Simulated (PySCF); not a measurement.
BFH₅NO₂, neutral, multiplicity 1.

```xyz
10

B     -0.1603     0.0600     0.1108
F      0.1428     1.4244     0.1928
O     -0.0263    -0.6183     1.3480
H      0.3050    -0.0126     2.0204
O     -1.2907    -0.2839    -0.6643
H     -2.0275    -0.4868    -0.0779
N      1.1033    -0.5035    -0.9056
H      1.0561    -1.5228    -0.9519
H      2.0246    -0.2263    -0.5629
H      0.9705    -0.1286    -1.8473
```

The structure is a stationary point at B3LYP-D3(BJ)/def2-SVP. The structure was generated by enumeration; whether it is a known compound was not checked. Other conformers were not sampled.

All values below come from PBE/pcSseg-1 (PySCF). Non-relativistic, no solvent.

Computed absolute GIAO shielding of each atom: isotropic value and principal components (ppm):
```csv
atom,σ(iso),σ11,σ22,σ33,span
B1,93.1,81.3,92.4,105.5,24.1
F2,315.5,282.3,308.2,356.0,73.7
O3,267.3,231.1,264.1,306.6,75.5
H4,30.5,23.6,26.4,41.6,17.9
O5,269.3,231.0,268.4,308.3,77.3
H6,30.4,23.2,26.0,42.0,18.8
N7,199.8,186.8,196.2,216.3,29.5
H8,29.1,24.7,26.0,36.8,12.1
H9,29.5,25.1,26.0,37.5,12.5
H10,28.8,23.7,26.0,36.7,13.0
```
